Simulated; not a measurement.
Values are calculated unless marked as measured or tabulated.
Pu4+, configuration [Xe] 4f14 5d10 5f4 6s1.75 6p6 6d0.25 (fractional occupations, a model configuration). Code: a radial shooting solver on a logarithmic mesh with Libxc functionals. Model: Dirac Kohn-Sham, exchange-only LDA, spin-unpolarised, spherical densities, point nucleus; open shells fill j = l - 1/2 first.

Normalised radial functions P(r) = r R(r) (large component), r in bohr:

r	6p3/2	5f5/2	6d5/2
0.002086	0.0052	0.0000	0.0000
0.002827	0.0090	0.0000	0.0001
0.003831	0.0151	0.0000	0.0003
0.005192	0.0250	0.0000	0.0006
0.006981	0.0399	0.0001	0.0014
0.009461	0.0624	0.0001	0.0031
0.01282	0.0930	0.0004	0.0068
0.01738	0.1295	0.0012	0.0144
0.02355	0.1626	0.0033	0.0291
0.03166	0.1729	0.0086	0.0539
0.04291	0.1327	0.0220	0.0927
0.05816	0.0206	0.0525	0.1399
0.07882	-0.1380	0.1141	0.1728
0.1068	-0.2375	0.2198	0.1484
0.1436	-0.1456	0.3576	0.0345
0.1946	0.1381	0.4772	-0.1434
0.2638	0.3338	0.4611	-0.2430
0.3575	0.1244	0.2090	-0.1156
0.4845	-0.3407	-0.2511	0.1880
0.6566	-0.4627	-0.7223	0.3761
0.8828	0.0219	-0.9620	0.2061
1.196	0.6841	-0.9026	-0.2490
1.622	0.9115	-0.6426	-0.6576
2.198	0.6446	-0.3494	-0.7541
2.978	0.2639	-0.1365	-0.5355
4.004	0.0604	-0.0354	-0.2389
5.427	0.0060	-0.0048	-0.0576
7.355	0.0002	-0.0003	-0.0063

6p3/2: eigenvalue -57.028 eV, 4 radial nodes at r = 0.0606, 0.170, 0.389, 0.874 bohr, <r> = 1.72 bohr, 90 % of the charge inside 2.45 bohr. 5f5/2: eigenvalue -42.629 eV, 1 radial node at r = 0.415 bohr, <r> = 1.22 bohr, 90 % of the charge inside 1.91 bohr. 6d5/2 (empty): eigenvalue -32.251 eV, 3 radial nodes at r = 0.153, 0.405, 1.02 bohr, <r> = 2.31 bohr, 90 % of the charge inside 3.34 bohr.

Cost: the calculation behind this took 0.26 s (wall time) on one thread (processor not recorded).
